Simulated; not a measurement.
Question: The mean radii <r> (bohr) of the occupied orbitals of an atom or ion are listed with their occupations. Calculated with a radial shooting solver on a logarithmic mesh with Libxc functionals: scalar-relativistic Kohn-Sham, BLYP, spin-polarised, spherical densities, finite nucleus; Fermi nuclear charge, rms radius of each element as measured or else 0.836 A^(1/3) + 0.57 fm.

| orbital | occ. | <r> |
|---|---|---|
| 1s up | 1 | 0.008966 |
| 1s down | 1 | 0.008966 |
| 2s up | 1 | 0.03774 |
| 2s down | 1 | 0.03774 |
| 2p up | 3 | 0.03920 |
| 2p down | 3 | 0.03920 |
| 3s up | 1 | 0.09922 |
| 3s down | 1 | 0.09922 |
| 3p up | 3 | 0.1105 |
| 3p down | 3 | 0.1105 |
| 3d up | 5 | 0.1026 |
| 3d down | 5 | 0.1026 |
| 4s up | 1 | 0.2115 |
| 4s down | 1 | 0.2115 |
| 4p up | 3 | 0.2416 |
| 4p down | 3 | 0.2416 |
| 4d up | 5 | 0.2499 |
| 4d down | 5 | 0.2499 |
| 4f up | 7 | 0.2361 |
| 4f down | 7 | 0.2361 |
| 5s up | 1 | 0.4141 |
| 5s down | 1 | 0.4141 |
| 5p up | 3 | 0.4853 |
| 5p down | 3 | 0.4852 |
| 5d up | 5 | 0.5439 |
| 5d down | 5 | 0.5439 |
| 6s up | 1 | 0.8213 |
| 6s down | 1 | 0.8212 |
| 5f up | 7 | 0.6251 |
| 5f down | 7 | 0.6249 |
| 6p up | 3 | 1.024 |
| 6p down | 3 | 1.022 |
| 6d up | 5 | 1.339 |
| 6d down | 5 | 1.329 |
| 7s up | 1 | 1.821 |
| 7p up | 3 | 2.502 |
| 7p down | 1 | 2.543 |

Name the element and its charge. Open shells, if any, are filled with parallel spins first.

Answer: Z = 117, tennessine, charge +2: Ts2+ in [Rn] 5f14 6d10 7s1 7p4. The 1s radius gives Z: for a bare nucleus <r> = (2 gamma + 1)/(2Z) with gamma = sqrt(1 - (Z/c)^2), 0.008723 bohr for Z = 117, and screening makes it slightly larger (0.008966 here). The occupations add up to 115, and the charge is Z minus that.

Run time: the run behind this took 0.49 s of wall time on one thread (processor not recorded).
